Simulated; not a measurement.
Results of a calculation; reference values are marked as such.
All-electron atom: Ho XXXIV in [Ar] 3d10 4s2 4p4. Level of theory: scalar-relativistic Kohn-Sham, LDA (Slater exchange, VWN5 correlation), spin-polarised, spherical densities, finite nucleus; open shells are filled with parallel spins first (spin-orbit coupling, left out, can overturn this in heavy ions); Fermi nuclear charge, rms radius 5.2022 fm (a radial shooting solver on a logarithmic mesh with Libxc functionals).

Normalised radial functions P(r) = r R(r), r in bohr:

r,4s up
0.0009499,0.1309
0.001071,0.1440
0.001208,0.1583
0.001362,0.1738
0.001547,0.1916
0.001745,0.2096
0.001967,0.2288
0.002218,0.2492
0.002501,0.2706
0.00282,0.2931
0.003179,0.3163
0.003585,0.3401
0.004042,0.3639
0.004557,0.3873
0.005179,0.4112
0.005839,0.4316
0.006584,0.4492
0.007423,0.4627
0.00837,0.4708
0.009437,0.4719
0.01064,0.4641
0.012,0.4457
0.01353,0.4146
0.01525,0.3690
0.0172,0.3073
0.01954,0.2224
0.02204,0.1248
0.02484,0.0106
0.02801,-0.1176
0.03158,-0.2550
0.03561,-0.3946
0.04015,-0.5268
0.04527,-0.6395
0.05104,-0.7186
0.05755,-0.7492
0.06541,-0.7127
0.07375,-0.6030
0.08315,-0.4165
0.09375,-0.1598
0.1057,0.1482
0.1192,0.4749
0.1344,0.7759
0.1515,0.9994
0.1708,1.0944
0.1926,1.0220
0.2172,0.7662
0.2468,0.3106
0.2783,-0.2320
0.3138,-0.8018
0.3538,-1.3022
0.3989,-1.6460
0.4497,-1.7784
0.5071,-1.6938
0.5717,-1.4366
0.6446,-1.0863
0.7268,-0.7292
0.826,-0.4143
0.9314,-0.2114
1.05,-0.0927
1.184,-0.0343
1.335,-0.0106
1.505,-0.0026

4s up: eigenvalue -1514.2 eV, 3 radial nodes at r = 0.0251, 0.1000, 0.265 bohr, <r> = 0.464 bohr, 90 % of the charge inside 0.656 bohr.

Run time: the calculation behind this took 0.2 s on one thread (processor not recorded).
